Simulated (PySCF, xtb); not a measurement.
NMP (C5H9NO), SMILES C1(=O)N(CCC1)C. Other conformers were not sampled.

Harmonic wavenumbers (cm⁻¹) from GFN2-xTB run with xtb at its own minimum, in rising order: 132, 144, 156, 198, 278, 464, 522, 610, 631, 776, 860, 900, 984, 1004, 1041, 1088, 1095, 1111, 1137, 1183, 1195, 1263, 1276, 1291, 1314, 1394, 1408, 1455, 1462, 1482, 1488, 1500, 1776, 2877, 2947, 2950, 2971, 2977, 2999, 3020, 3028, 3031.

Q: What does B3LYP-D3(BJ)/def2-SVP (PySCF) give at its own minimum? (The exact figures need the calculation; the answer reports its results.)

A: 154, 158, 166, 218, 311, 478, 558, 621, 667, 753, 862, 904, 936, 1002, 1038, 1078, 1127, 1140, 1183, 1215, 1235, 1290, 1312, 1325, 1343, 1421, 1440, 1446, 1468, 1472, 1492, 1522, 1833, 2974, 3001, 3048, 3051, 3064, 3065, 3118, 3128, 3147. Paired by order, the mean absolute difference is 37 cm⁻¹ and the zero-point energies are 84.9 and 86.9 kcal/mol.
